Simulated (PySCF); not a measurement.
Isomers of C4H16N2OSi2.

All values: PBE0/pcSseg-1 (PySCF) at GFN2-xTB geometries, gas phase, one conformer each.

**Question.** Rank by the highest Hirshfeld charge on any atom, highest value first.
A. `[CH3:1][CH:2]([CH3:3])[NH:4][Si@@:5]([CH3:6])([NH2:7])[O:8][SiH3:9]` with C1–C2–N4–Si5 147°, C2–N4–Si5–C6 72°, N4–Si5–N7–H -170° and 55°
B. `[CH3:1][CH2:2][O:3][Si@H:4]([SiH2:5][NH2:6])[N:7]([CH3:8])[CH3:9]` with C1–C2–O3–Si4 107°, C2–O3–Si4–Si5 -50°, O3–Si4–Si5–N6 150°, Si4–Si5–N6–H 43° and -178°, O3–Si4–N7–C8 -175°
C. `[CH3:1][NH:2][C@@H:3]([CH3:4])[Si@H:5]([NH:6][CH3:7])[O:8][SiH3:9]` with C1–N2–C3–C4 65°, N2–C3–Si5–N6 40°, C3–Si5–N6–C7 45°, C3–Si5–O8–Si9 53°
D. `[CH3:1][NH:2][Si@@H:3]([NH2:4])[O:5][Si:6]([CH3:7])([CH3:8])[CH3:9]` with C1–N2–Si3–N4 -173°, N2–Si3–N4–H 175° and 41°, N2–Si3–O5–Si6 -74°
E. `[CH3:1][CH2:2][SiH2:3][O:4][Si@@H:5]([NH2:6])[N:7]([CH3:8])[CH3:9]` with C1–C2–Si3–O4 -179°, C2–Si3–O4–Si5 -54°, Si3–O4–Si5–N6 123°, O4–Si5–N6–H -65° and 70°, O4–Si5–N7–C8 -170°
F. `[CH3:1][CH2:2][O:3][Si@:4]([CH3:5])([NH:6][CH3:7])[SiH2:8][NH2:9]` with C1–C2–O3–Si4 85°, C2–O3–Si4–C5 -139°, O3–Si4–N6–C7 168°, O3–Si4–Si8–N9 -64°, Si4–Si8–N9–H -49° and 176°

**Answer.** A (+0.486 e), D (+0.467 e), E (+0.454 e), C (+0.430 e), F (+0.386 e), B (+0.352 e).

**Question.** Rank by the lowest IAO charge on any atom, lowest value first.
A. `[CH3:1][NH:2][Si@@H:3]([NH2:4])[O:5][Si:6]([CH3:7])([CH3:8])[CH3:9]` with C1–N2–Si3–N4 -173°, N2–Si3–N4–H 175° and 41°, N2–Si3–O5–Si6 -74°
B. `[CH3:1][CH2:2][O:3][Si@H:4]([SiH2:5][NH2:6])[N:7]([CH3:8])[CH3:9]` with C1–C2–O3–Si4 107°, C2–O3–Si4–Si5 -50°, O3–Si4–Si5–N6 150°, Si4–Si5–N6–H 43° and -178°, O3–Si4–N7–C8 -175°
C. `[CH3:1][CH2:2][CH2:3][O:4][Si@:5]([NH2:6])([SiH3:7])[NH:8][CH3:9]` with C1–C2–C3–O4 65°, C2–C3–O4–Si5 -135°, C3–O4–Si5–N6 47°, O4–Si5–N6–H 44° and 180°, O4–Si5–N8–C9 170°

**Answer.** A (-0.885 e), C (-0.856 e), B (-0.836 e).

**Question.** Rank by HOMO–LUMO gap, lowest first.
A. `[CH3:1][NH:2][Si@@H:3]([NH2:4])[O:5][Si:6]([CH3:7])([CH3:8])[CH3:9]` with C1–N2–Si3–N4 -173°, N2–Si3–N4–H 175° and 41°, N2–Si3–O5–Si6 -74°
B. `[CH3:1][CH2:2][O:3][Si@H:4]([SiH2:5][NH2:6])[N:7]([CH3:8])[CH3:9]` with C1–C2–O3–Si4 107°, C2–O3–Si4–Si5 -50°, O3–Si4–Si5–N6 150°, Si4–Si5–N6–H 43° and -178°, O3–Si4–N7–C8 -175°
C. `[CH3:1][CH2:2][SiH2:3][O:4][Si@@H:5]([NH2:6])[N:7]([CH3:8])[CH3:9]` with C1–C2–Si3–O4 -179°, C2–Si3–O4–Si5 -54°, Si3–O4–Si5–N6 123°, O4–Si5–N6–H -65° and 70°, O4–Si5–N7–C8 -170°
D. `[CH3:1][CH2:2][O:3][Si@:4]([CH3:5])([NH:6][CH3:7])[SiH2:8][NH2:9]` with C1–C2–O3–Si4 85°, C2–O3–Si4–C5 -139°, O3–Si4–N6–C7 168°, O3–Si4–Si8–N9 -64°, Si4–Si8–N9–H -49° and 176°
E. `[CH3:1][Si@:2]([NH2:3])([OH:4])[NH:5][CH2:6][CH2:7][CH2:8][SiH3:9]` with C1–Si2–N3–H -118° and 17°, C1–Si2–O4–H -69°, C1–Si2–N5–C6 162°, Si2–N5–C6–C7 97°, N5–C6–C7–C8 -72°
F. `[CH3:1][NH:2][Si@:3]([NH2:4])([SiH3:5])[O:6][CH:7]([CH3:8])[CH3:9]` with C1–N2–Si3–N4 77°, N2–Si3–N4–H -71° and 65°, N2–Si3–O6–C7 -169°, Si3–O6–C7–C8 -92°

**Answer.** B (5.72 eV), D (6.49 eV), F (6.79 eV), C (7.06 eV), E (7.40 eV), A (7.74 eV).

All values together:

```csv
SMILES,μ (D),HOMO (eV),LUMO (eV),lowest IAO charge (e),highest IAO charge (e),lowest Hirshfeld charge (e),highest Hirshfeld charge (e)
CN[Si@H](N)O[SiH2]C(C)C,1.46,-6.78,0.96,-0.888 (O),+1.300 (Si),-0.324 (N),+0.455 (Si)
CC(C)O[Si@H](C)[SiH](N)N,1.20,-6.61,0.20,-0.853 (N),+0.895 (Si),-0.328 (N),+0.330 (Si)
C[Si@](N)(O)NCCC[SiH3],1.73,-6.49,0.91,-0.864 (N),+1.425 (Si),-0.311 (N/O),+0.492 (Si)
CCCO[Si@](N)([SiH3])NC,1.27,-6.52,0.30,-0.856 (N),+1.208 (Si),-0.320 (N),+0.398 (Si)
CN[C@@H](C)[Si@H](NC)O[SiH3],0.91,-6.13,0.38,-0.884 (O),+1.227 (Si),-0.302 (O),+0.430 (Si)
CN[Si@](N)([SiH3])OC(C)C,1.16,-6.48,0.31,-0.857 (N),+1.207 (Si),-0.321 (N),+0.396 (Si)
CC[SiH2]O[Si@@H](N)N(C)C,0.76,-6.21,0.85,-0.889 (O),+1.308 (Si),-0.318 (N),+0.454 (Si)
CCO[Si@H]([SiH2]N)N(C)C,1.06,-6.05,-0.33,-0.836 (N),+0.981 (Si),-0.324 (N),+0.352 (Si)
CC(C)N[Si@@](C)(N)O[SiH3],0.20,-6.53,0.49,-0.892 (O),+1.416 (Si),-0.327 (N),+0.486 (Si)
CN[Si@@H](N)O[Si](C)(C)C,1.12,-6.67,1.08,-0.885 (O),+1.306 (Si),-0.325 (N),+0.467 (Si)
CCO[Si@](C)(NC)[SiH2]N,0.89,-6.33,0.16,-0.834 (N),+1.111 (Si),-0.307 (N),+0.386 (Si)
```

Conformers: `[CH3:1][NH:2][Si@H:3]([NH2:4])[O:5][SiH2:6][CH:7]([CH3:8])[CH3:9]` with C1–N2–Si3–N4 174°, N2–Si3–N4–H -45° and 179°, N2–Si3–O5–Si6 56°, Si3–O5–Si6–C7 -31°, O5–Si6–C7–C8 177°; `[CH3:1][CH:2]([CH3:3])[O:4][Si@H:5]([CH3:6])[SiH:7]([NH2:8])[NH2:9]` with C1–C2–O4–Si5 -93°, C2–O4–Si5–C6 -56°, O4–Si5–Si7–N8 -142°, Si5–Si7–N8–H 61° and -71°, Si5–Si7–N9–H -58° and 167°; `[CH3:1][Si@:2]([NH2:3])([OH:4])[NH:5][CH2:6][CH2:7][CH2:8][SiH3:9]` with C1–Si2–N3–H -118° and 17°, C1–Si2–O4–H -69°, C1–Si2–N5–C6 162°, Si2–N5–C6–C7 97°, N5–C6–C7–C8 -72°; `[CH3:1][CH2:2][CH2:3][O:4][Si@:5]([NH2:6])([SiH3:7])[NH:8][CH3:9]` with C1–C2–C3–O4 65°, C2–C3–O4–Si5 -135°, C3–O4–Si5–N6 47°, O4–Si5–N6–H 44° and 180°, O4–Si5–N8–C9 170°; `[CH3:1][NH:2][C@@H:3]([CH3:4])[Si@H:5]([NH:6][CH3:7])[O:8][SiH3:9]` with C1–N2–C3–C4 65°, N2–C3–Si5–N6 40°, C3–Si5–N6–C7 45°, C3–Si5–O8–Si9 53°; `[CH3:1][NH:2][Si@:3]([NH2:4])([SiH3:5])[O:6][CH:7]([CH3:8])[CH3:9]` with C1–N2–Si3–N4 77°, N2–Si3–N4–H -71° and 65°, N2–Si3–O6–C7 -169°, Si3–O6–C7–C8 -92°; `[CH3:1][CH2:2][SiH2:3][O:4][Si@@H:5]([NH2:6])[N:7]([CH3:8])[CH3:9]` with C1–C2–Si3–O4 -179°, C2–Si3–O4–Si5 -54°, Si3–O4–Si5–N6 123°, O4–Si5–N6–H -65° and 70°, O4–Si5–N7–C8 -170°; `[CH3:1][CH2:2][O:3][Si@H:4]([SiH2:5][NH2:6])[N:7]([CH3:8])[CH3:9]` with C1–C2–O3–Si4 107°, C2–O3–Si4–Si5 -50°, O3–Si4–Si5–N6 150°, Si4–Si5–N6–H 43° and -178°, O3–Si4–N7–C8 -175°; `[CH3:1][CH:2]([CH3:3])[NH:4][Si@@:5]([CH3:6])([NH2:7])[O:8][SiH3:9]` with C1–C2–N4–Si5 147°, C2–N4–Si5–C6 72°, N4–Si5–N7–H -170° and 55°; `[CH3:1][NH:2][Si@@H:3]([NH2:4])[O:5][Si:6]([CH3:7])([CH3:8])[CH3:9]` with C1–N2–Si3–N4 -173°, N2–Si3–N4–H 175° and 41°, N2–Si3–O5–Si6 -74°; `[CH3:1][CH2:2][O:3][Si@:4]([CH3:5])([NH:6][CH3:7])[SiH2:8][NH2:9]` with C1–C2–O3–Si4 85°, C2–O3–Si4–C5 -139°, O3–Si4–N6–C7 168°, O3–Si4–Si8–N9 -64°, Si4–Si8–N9–H -49° and 176°.

Time and hardware: 11 timed runs behind this (PBE0/pcSseg-1 NMR shielding; inputs of 25 atoms) took 72 s to 3.5 min of wall time each (median 82 s), on one thread of Arm Neoverse V1 or Intel Xeon at 2.5 GHz (where recorded). Some hosts were shared, so the times are rough.
